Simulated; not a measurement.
Computed with an electronic-structure code on PBE0-D4/def2-TZVP structures; ΔE is electronic, products minus reactants. CCSD(T)/CBS is the MP2 limit (def2-TZVPP, def2-QZVPP) plus CCSD(T) − MP2 in def2-TZVPP, frozen cores. DFT in def2-TZVPP. For Ge outer-core shells are correlated without core-valence functions, which leaves a few kJ/mol of doubt a bond. Scalar relativity is left out up to krypton. One conformer a species, not always the lowest.

Reaction (redistribution): `[OH][GeH2][SiH2]S` + `CO[SiH2]C[SiH3]` → `[OH][GeH2][SiH2][SiH3]` + `CO[SiH2]CS`

```csv
level,ΔE (kcal/mol)
r2SCAN-D4,26.1
ωB97M-V,27.7
```

What does CCSD(T)/CBS give? (An estimate is asked.)

The program gave: +26.8 kcal/mol. The listed levels differ from it by -0.7, 0.9 kcal/mol.

Largest T1 diagnostic among the species: 0.013.

From PBE to PBE0 (25 % exact exchange), in def2-TZVPP and without D4, ΔE moves by +1.5 kcal/mol.

CCSD(T)/CBS has its own doubt, a few kJ/mol and more with outer-core shells, so smaller differences from it don't rank the levels.

Wall times of runs on species here: PBE0-D4/def2-TZVP vibrational analysis (2 runs), 3.4 to 3.5 min each. They ran on 4 threads (processor not recorded). Development build of the program.
